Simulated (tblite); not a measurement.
A tight-binding relaxation on `N#CC1=CC=C(/C=C/C2=CC=CC=C2)C=C1`.

Computed with GFN2-xTB geometry optimisation, gas phase (tblite 0.8.0). Start geometry: from a force field or distance geometry. The input is one job of a driver script: a line of settings, then coordinates in Å.

Input:
```
{"job": {"kind": "relax", "xc": "GFN2-xTB", "basis": "xTB"}, "charge": 0, "multiplicity": 1}
N      6.958800    -0.214100    -0.523700
C      5.790600    -0.102200    -0.440500
C      4.377600     0.010100    -0.311100
C      3.571100    -1.117500    -0.237800
C      2.185700    -0.975600    -0.109600
C      1.595200     0.271700    -0.092100
C      0.162300     0.488000     0.022400
C     -0.717400    -0.476400     0.120100
C     -2.156800    -0.275700     0.232700
C     -2.990500    -1.393300     0.323100
C     -4.363900    -1.231300     0.428300
C     -4.947700     0.017800     0.459000
C     -4.141300     1.126300     0.381800
C     -2.748200     0.972300     0.256900
C      2.420300     1.383600    -0.174300
C      3.801700     1.275900    -0.276800
H      4.022800    -2.111100    -0.246600
H      1.609500    -1.875800    -0.054200
H     -0.171400     1.518400     0.042300
H     -0.381300    -1.507900     0.111400
H     -2.587300    -2.397800     0.306700
H     -5.041300    -2.079000     0.502000
H     -6.009300     0.126900     0.557200
H     -4.525000     2.140400     0.385400
H     -2.164500     1.883300     0.199000
H      2.022000     2.387400    -0.155100
H      4.408300     2.182000    -0.353600
```

Output:
```
step      E/eV     max force
  0   -1103.74718    3.458
  1   -1103.56857   10.819
  2   -1103.86590    1.867
  3   -1103.89724    1.174
  4   -1103.92189    0.212
  5   -1103.92815    0.195
  6   -1103.93778    0.286
  7   -1103.94228    0.158
  8   -1103.94579    0.093
  9   -1103.94748    0.095
... (6 lines left out)
 16   -1103.95000    0.041
 17   -1103.95023    0.042
 18   -1103.95049    0.041
 19   -1103.95072    0.027
 20   -1103.95086    0.024
 21   -1103.95094    0.021
 22   -1103.95100    0.017
 23   -1103.95106    0.016
 24   -1103.95111    0.013
 25   -1103.95114    0.010
```

«max force» is the largest atomic force in eV/Å.

Task: From which step on does the largest force stay under 0.1 eV/Å, and how much energy is left to gain from there?

Result: From step 8 (0.093 eV/Å), 5.3 meV above the end.

Summary of the converged run: energy lowered by 4.7 kcal/mol over 25 steps; largest atomic force 0.010 eV/Å at the end.

Task: Give the final coordinates.

Result: 0.033 Å rms from the input after alignment:
```
atom  x, y, z in Å
N1     6.9365   -0.2220   -0.5256
C2     5.7983   -0.1140   -0.4312
C3     4.3978    0.0192   -0.3160
C4     3.5896   -1.1169   -0.2310
C5     2.2236   -0.9860   -0.1184
C6     1.6186    0.2761   -0.0883
C7     0.1886    0.4753    0.0266
C8    -0.7497   -0.4792    0.1207
C9    -2.1804   -0.2677    0.2353
C10   -3.0180   -1.3842    0.3244
C11   -4.3870   -1.2434    0.4362
C12   -4.9553    0.0195    0.4623
C13   -4.1406    1.1373    0.3758
C14   -2.7717    0.9986    0.2630
C15    2.4451    1.4042   -0.1758
C16    3.8122    1.2865   -0.2871
H17    4.0467   -2.0954   -0.2535
H18    1.6180   -1.8764   -0.0547
H19   -0.1132    1.5141    0.0328
H20   -0.4549   -1.5206    0.1146
H21   -2.5821   -2.3734    0.3038
H22   -5.0145   -2.1202    0.5038
H23   -6.0256    0.1324    0.5492
H24   -4.5780    2.1249    0.3957
H25   -2.1593    1.8845    0.1970
H26    1.9982    2.3882   -0.1534
H27    4.4373    2.1649   -0.3535
```

Hardware: an Arm Neoverse V1 with one thread, no GPU, shared host. Cost: 0.34 s wall.
Labels such as C1 count atoms from 1, the log's own numbers from 0.
